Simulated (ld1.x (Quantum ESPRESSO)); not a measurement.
**U: excitation energies, all-electron against TM**

uranium, norm-conserving Troullier–Martins (Kleinman–Bylander form), made with ld1.x (Quantum ESPRESSO) 7.5 (PBE, scalar-relativistic). Core [Rn], reference 5f3 6d1 7s2 7p0. Waves: 7s (bound): rc 3.85 bohr; 7p (bound, empty): rc 4.15 bohr; 6d (bound): rc 2.90 bohr; 5f (bound): rc 1.75 bohr. Local part: all-electron potential smoothed inside 1.95 bohr (lloc = -1). Core correction: none.

Energies are relative to the spin-unpolarised reference configuration 5f3 6d1 7s2 7p0; without spin polarisation the order of configurations can differ from experiment. Not all tests gave a result: 1 of 7 tests not solved or not reliable. Left out of the table: 5f3 6d0 7s2 7p0 (solver errors, printed error -10.2 eV).

**Question.** Give the all-electron excitation energy and the error of the potential for: 5f3 6d1 7s1 7p0; 5f3 6d1 7s0 7p0; 5f3 6d0 7s0 7p0; 5f4 6d0 7s2 7p0; 5f2 6d0 7s0 7p0; 5f3 6d1.5 7s1.5 7p0.

**Answer.**

```tsv
valence configuration	charge	ΔE all-electron (eV)	error AE − PS (meV)
5f3 6d1 7s1 7p0	+1	6.706	+11
5f3 6d1 7s0 7p0	+2	18.754	+161
5f3 6d0 7s0 7p0	+3	36.900	+565
5f4 6d0 7s2 7p0	0	-0.103	-167
5f2 6d0 7s0 7p0	+4	69.572	-160
5f3 6d1.5 7s1.5 7p0	0	0.971	+3.4
```

Levels in the configuration 5f2 6d0 7s0 7p0:

| level | all-electron (eV) | pseudo (eV) |
| --- | --- | --- |
| 5f | -39.779 | -41.208 |

Note: ghost states, extra bound levels that the all-electron valence spectrum of the same l lacks: s at -105.6 eV, p at -52.4 eV. A true bound ghost makes a file unfit for plane-wave use.

Run time: the run behind this took 4.2 s on one thread (processor not recorded).
